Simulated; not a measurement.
`[AlH2][CH2][SiH2][GeH3]` + NH₃ → `NC[SiH2][GeH3]` + `[AlH3]`  (substitution at a C–Al bond)

Gas-phase electronic energies from the program, PBE0-D4/def2-TZVP geometries. CCSD(T)/CBS adds triple-zeta CCSD(T) − MP2 to the extrapolated MP2 energy (def2 sets, frozen cores). This one scheme is used for every species. DFT in def2-TZVPP. B3LYP here is the variant with VWN-RPA as its local correlation; programs differ in this. For Ge outer-core shells are correlated without core-valence functions, which leaves a few kJ/mol of doubt a bond. Scalar relativity is left out up to krypton. Each species was taken in one conformer, which may not be the lowest.

```csv
level,ΔE (kcal/mol),difference from CCSD(T)/CBS
PBE-D4,29.4,0.3
r2SCAN-D4,30.3,1.2
PBE0-D4,29.3,0.2
B3LYP-D4,26.7,-2.4
ωB97X-V,26.5,-2.6
ωB97M-V,28.5,-0.6
B2PLYP,26.6,-2.5
PBE,28.5,-0.6
r2SCAN,30.1,1.0
PBE0,28.4,-0.7
B3LYP,25.1,-4.0
HF/def2-TZVPP,20.7,-8.4
MP2/def2-TZVPP,29.5,0.4
SCS-MP2/def2-TZVPP,27.0,-2.1
CCSD/def2-TZVPP,26.9,-2.2
CCSD(T)/def2-TZVPP,28.0,-1.1
HF/def2-QZVPP,20.8,-8.3
MP2/def2-QZVPP,30.1,1.0
SCS-MP2/def2-QZVPP,27.6,-1.5
HF/CBS(def2),20.8,-8.3
MP2/CBS(def2),30.5,1.4
CCSD/CBS(def2),28.0,-1.1
CCSD(T)/CBS,29.1,0
```

Largest T1 diagnostic among the species: 0.012.

The D4 term adds +1.6 kcal/mol with B3LYP and +0.8 kcal/mol with PBE0; it sums over pairs of atoms, weighted by their polarisabilities, and B3LYP, whose exchange is more repulsive, gets the larger term. In def2-TZVPP, CCSD(T) changes the Hartree–Fock value by +7.3 kcal/mol (the triples alone add +1.1 kcal/mol) and MP2 changes it by +8.8 kcal/mol.

CCSD(T)/CBS has its own doubt, a few kJ/mol and more with outer-core shells, so smaller differences from it don't rank the levels.

Wall times of runs on species here (4 to 13 atoms): B97M-V/def2-TZVPP single point (3 runs), 1 to 11 s each; r2SCAN-D4/def2-TZVPP single point (4 runs), 0.85 to 6.5 s each; PBE0-D4/def2-TZVP vibrational analysis (3 runs), 6 s to 3.5 min each; CCSD(T)/def2-TZVPP single point (4 runs), 0.85 s to 4.7 min each. They ran on 2 to 4 threads of various AMD EPYC and Arm Neoverse processors (where recorded). Some hosts were shared, so the times are rough. The program was a development build.
